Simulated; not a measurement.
Values are calculated unless marked as measured or tabulated.
Q: These are the eigenvalues of the occupied orbitals of an atom or ion with whole-number occupations (eV). Code: a radial shooting solver on a logarithmic mesh with Libxc functionals. Model: scalar-relativistic Kohn-Sham, SCAN, spin-polarised, spherical densities, finite nucleus; meta-GGA in the generalised Kohn-Sham scheme; Fermi nuclear charge, rms radius of each element as measured or else 0.836 A^(1/3) + 0.57 fm.

1s up: -132876.4
1s down: -132873.0
2s up: -28513.58
2s down: -28511.47
2p up: -24055.82
2p down: -24052.61
3s up: -10084.65
3s down: -10081.94
3p up: -8838.163
3p down: -8834.817
3d up: -7867.849
3d down: -7863.818
4s up: -4949.297
4s down: -4927.278
4p up: -4480.831

Which element is it, and in what charge state? The configuration may be excited. Open shells, if any, are filled with parallel spins first.

A: Z = 96, curium, charge +64: Cm64+ in [Ar] 3d10 4s2 4p2. The list shows which subshells hold electrons but not how many an open one holds; the 1s level, -4883.1 hartree, gives Z - s = 98.8 by -(Z - s)^2/2, which with screening and relativity narrows Z to a few neighbours, and the depths of the outer levels then fix element, charge and occupations together.

Cost: the calculation behind this took 0.32 s of wall time on one thread (processor not recorded).
